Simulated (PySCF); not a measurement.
The PySCF input:
```python
from pyscf import gto, scf, dft, tdscf

mol = gto.M(
    atom='''
Cl   -0.00000000   -0.00000000   -1.31702698
Ge    0.00000000    0.00000000    0.69967058
''',
    basis='def2-svp',
    charge=1,
    verbose=3,
)

mf = dft.RKS(mol)
mf.xc = 'm062x'
mf.kernel()
td = mf.TDA()
td.nstates = 5
td.kernel()
td.analyze()
```

Q: What does this run give for the nuclear repulsion energy, excitation energies found, lowest excitation energy found, HOMO energy, total energy?

A: 
nuclear repulsion energy: 142.7445 Eh
excitation energies found: 5.49, 5.49, 5.94, 6.18, 6.18 eV
lowest excitation energy found: 5.49 eV
HOMO energy: -17.16 eV
total energy: -2536.5173 Eh
